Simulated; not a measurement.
Task: Sg VI, configuration [Rn] 5f14 6d1. All-electron calculation, non-relativistic Kohn-Sham, LB94 model potential, spin-polarised, spherical densities, point nucleus; open shells are filled with parallel spins first (spin-orbit coupling, left out, can overturn this in heavy ions); relativity is left out, which matters for an element this heavy. Program: a radial shooting solver on a logarithmic mesh with Libxc functionals. Some entries of the table are withheld. Estimate them.

| orbital | occ. | eigenvalue (eV) | <r^2> (bohr^2) | r(max) (bohr) |
|---|---|---|---|---|
| 1s down | 1 | -135144.5 | 0.0002709 | 0.009467 |
| 1s up | 1 | -135144.5 | 0.0002709 | 0.009467 |
| 2s up | 1 | -24191.30 | 0.004113 | 0.05100 |
| 2s down | 1 | -24191.28 | 0.004113 | 0.05100 |
| 2p up | 3 | -23528.06 | 0.003007 | 0.03939 |
| 2p down | 3 | -23528.05 | 0.003007 | 0.03939 |
| 3s up | 1 | -6441.070 | 0.02424 | 0.1366 |
| 3s down | 1 | -6441.060 | 0.02424 | 0.1366 |
| 3p up | 3 | -6103.489 | 0.02195 | 0.1276 |
| 3p down | 3 | -6103.476 | 0.02195 | 0.1276 |
| 3d up | 5 | -5469.941 | 0.01638 | 0.09880 |
| 3d down | 5 | -5469.914 | 0.01638 | 0.09880 |
| 4s up | 1 | -1802.318 | 0.1037 | 0.2929 |
| 4s down | 1 | -1802.302 | 0.1037 | 0.2929 |
| 4p up | 3 | -1637.814 | 0.1026 | 0.2885 |
| 4p down | 3 | -1637.795 | 0.1026 | 0.2885 |
| 4d up | 5 | -1328.444 | 0.09828 | 0.2745 |
| 4d down | 5 | -1328.421 | 0.09828 | 0.2745 |
| 4f up | 7 | -893.6140 | 0.08529 | 0.2262 |
| 4f down | 7 | -893.5929 | 0.08529 | 0.2262 |
| 5s up | 1 | -456.5663 | 0.4082 | 0.5800 |
| 5s down | 1 | -456.4985 | 0.4083 | 0.5800 |
| 5p up | 3 | -387.2078 | 0.4340 | 0.5912 |
| 5p down | 3 | -387.1493 | 0.4341 | 0.5912 |
| 5d up | 5 | -262.3585 | 0.5031 | 0.6167 |
| 5d down | 5 | -262.3275 | 0.5034 | 0.6167 |
| 6s down | 1 | -117.5862 | 1.881 | 1.203 |
| 6s up | 1 | -117.3890 | 1.883 | 1.203 |
| 5f down | 7 | -107.8922 | 0.7637 | 0.6819 |
| 5f up | 7 | -107.8471 | 0.7625 | 0.6816 |
| 6p down | 3 | (1) | (2) | 1.292 |
| 6p up | 3 | (3) | (4) | 1.292 |
| 6d down | 0 | (5) | 3.486 | 1.565 |
| 6d up | 1 | (6) | 3.479 | 1.566 |

Result: 
(1) 6p down eigenvalue (eV): -96.0433
(2) 6p down <r^2> (bohr^2): 2.241
(3) 6p up eigenvalue (eV): -95.8633
(4) 6p up <r^2> (bohr^2): 2.243
(5) 6d down eigenvalue (eV): -62.7595
(6) 6d up eigenvalue (eV): -62.6056

The calculation behind this needed 0.36 s (wall time) on one thread (processor not recorded).
